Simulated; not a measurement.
Correlation energies from several functionals, in hartree. Species: Te6+ [Kr] 4d10; Ca2+ [Ar]; Yb2+ [Xe] 4f14. Method: non-relativistic Kohn-Sham, exchange-only B88, spin-polarised, spherical densities, point nucleus; computed with a radial shooting solver on a logarithmic mesh with Libxc functionals. Every spin shell is full or empty, so the densities are truly spherical. Functionals are evaluated on that one density, not self-consistently.

| functional | Te6+ | Ca2+ | Yb2+ |
|---|---|---|---|
| PW92 | -4.6754 | -1.5123 | -7.0453 |
| VWN5 | -4.6960 | -1.5193 | -7.0750 |
| PZ | -4.6744 | -1.5095 | -7.0486 |
| Wigner | -2.5003 | -0.94668 | -3.6929 |
| Chachiyo | -4.6185 | -1.4864 | -6.9649 |
| LYP | -2.4301 | -0.78859 | -3.6912 |
| P86 | -2.9342 | -0.84189 | -4.6046 |
| PW91 | -2.8064 | -0.81097 | -4.3993 |
| AM05 | -4.3645 | -1.3766 | -6.6204 |
| SCAN | -2.5549 | -0.72414 | -4.1490 |
| r2SCAN | -2.5689 | -0.73141 | -4.1659 |
| Tao-Mo | -2.5063 | -0.68532 | -3.9964 |

Time and hardware: 3 timed runs behind this took 0.14 to 0.33 s of wall time each, on one thread (processor not recorded).
